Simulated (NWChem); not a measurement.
|  | SMILES | formula | geometry optimised at |
|---|---|---|---|
| A | [NH]=[Mo](=[O])([SH])[SH] | MoNH3S2O | PBE0/def2-SVP |
| B | CC1(Cl)CC1 | C4H7Cl | PBE0/def2-SVP |
| C | [Si](O)[SiH3] | Si2H4O, singlet | PBE-D3(BJ)/def2-SVP |
| D | C[Te]N | CH5NTe | PBE0/def2-SVP |

Task: Rank by dipole moment, lowest first, as NWChem gives it at BLYP/def2-SVP; def2 core potentials past Kr. Flexible species stand in one conformer each, which need not be the lowest.

Result: A (0.23 D), C (0.86 D), B (1.61 D), D (1.91 D)
